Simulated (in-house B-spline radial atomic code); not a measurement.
Pu46+: [Kr] 4d10 4f2

Method: Dirac-Kohn-Sham wB97X, spherical fractional occupations, Fermi nucleus of rms radius 5.8948 fm. Calculated with an all-electron radial atomic-structure program (B-spline basis).

Z_r = [3n² - l(l+1)]/(2<r>); Z_e = n√(-2ε); the last column is Slater's effective charge. Values are occupation-weighted means over j. An effective charge above Z reflects the relativistic contraction of the inner shells.

```tsv
shell	electrons	ε (eV)	<r> (bohr)	Z_r	Z_e	Slater
1s	2	-124090	0.01323	113.39	95.50	93.70
2s	2	-25090	0.05469	109.70	85.88	89.85
2p	6	-21461	0.05114	97.78	79.43	89.85
3s	2	-7917.4	0.1417	95.26	72.37	82.75
3p	6	-6890	0.1451	86.17	67.51	82.75
3d	10	-5870.1	0.1334	78.73	62.31	72.85
4s	2	-3385.5	0.2934	81.79	63.10	66.25
4p	6	-3018.1	0.3087	74.50	59.58	66.25
4d	10	-2624	0.3122	67.27	55.55	54.85
4f	2	-2264.4	0.29	62.06	51.60	47.65
```

The least bound orbital is 4f7/2 at -2257 eV, while the most diffuse is 4p3/2 (<r> = 0.3184 bohr against 0.2915 bohr): energy order and size order differ.

Spin-orbit splittings of the orbital energies (j = l + 1/2 above j = l - 1/2 when positive): 2p 4262 eV, 3p 1003 eV, 3d 201.2 eV, 4p 306.9 eV, 4d 60.4 eV, 4f 18.11 eV.

For the 1s electron the small component carries 13.4 % of the norm, the zero-frequency Breit interaction raises the level by 550.7 eV, self-energy by 382.7 eV, and vacuum polarisation lowers it by 98.45 eV.

The density falls to 0.001 bohr⁻³ at 0.9037 bohr; Σ<r²> = 2.5796 bohr² gives, by the non-relativistic formula and without the paramagnetism of open shells, a Langevin diamagnetic susceptibility of -2.043×10⁻⁶ cm³/mol.

Caution: exact exchange at fractional occupations of open shells leaves self-interaction of up to several eV.

Time and hardware: the run behind this took 4.6 s on one thread (processor not recorded).
